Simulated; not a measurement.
Basis sets compared for cis-[Mn(NH3)2(acac)2]2+ (C10H20MnN2O4²⁺). Total charge 2; quartet. Geometry r2SCAN-D4/def2-SVP. The program on 2 threads of AMD EPYC 7R13 on a shared host and a share (18 GiB) of an NVIDIA H100 80GB HBM3; times are rough, and most runs start from earlier orbitals.

Cartesian coordinates in Å:
```
C 2.134 0.263 -0.108
C 3.136 0.562 -1.166
C 2.414 -0.582 0.972
C 1.559 -0.714 2.080
C 1.961 -1.462 3.300
C -1.698 0.845 -1.914
C -2.320 1.788 -2.880
C -1.285 -0.444 -2.291
C -0.874 -1.412 -1.368
C -0.652 -2.833 -1.749
Mn -0.572 0.524 0.672
N -0.490 2.419 1.497
N -2.285 0.119 1.760
O 0.994 0.878 -0.255
O 0.384 -0.166 2.125
O -1.601 1.281 -0.695
O -0.688 -1.156 -0.103
H -1.364 2.948 1.403
H 0.219 2.946 0.973
H -0.206 2.443 2.483
H -3.125 0.605 1.427
H -2.187 0.301 2.765
H -2.469 -0.887 1.669
H 4.092 0.058 -0.980
H 2.735 0.251 -2.146
H 3.296 1.651 -1.229
H 3.396 -1.054 1.017
H 3.000 -1.808 3.250
H 1.292 -2.331 3.423
H 1.818 -0.830 4.191
H -2.438 1.343 -3.875
H -3.300 2.119 -2.500
H -1.692 2.693 -2.954
H -1.418 -0.746 -3.331
H -0.841 -3.006 -2.815
H -1.308 -3.484 -1.147
H 0.383 -3.121 -1.500
```

Single mean-field runs in def2-TZVP are fitted with def2-universal-jkfit.

| level | functions | energy (Eh) | HOMO (eV) | LUMO (eV) | wall time |
| --- | --- | --- | --- | --- | --- |
| PBE-D4/def2-SVP | 355 | -1952.2616 | -12.97 | -12.10 | 9.5 s |
| PBE0-D4/def2-SVP | 355 | -1952.2781 | -14.26 | -11.04 | 7 s |

(1) Estimate the rows for PBE-D4/def2-TZVP (with forces), PBE0-D4/def2-TZVP.

Results:

(1) 
```tsv
level	functions	energy (Eh)	HOMO (eV)	LUMO (eV)	wall time
PBE-D4/def2-TZVP (with forces)	661	-1953.3118	-12.94	-12.02	11 s
PBE0-D4/def2-TZVP	661	-1953.3206	-14.18	-10.83	13 s
```
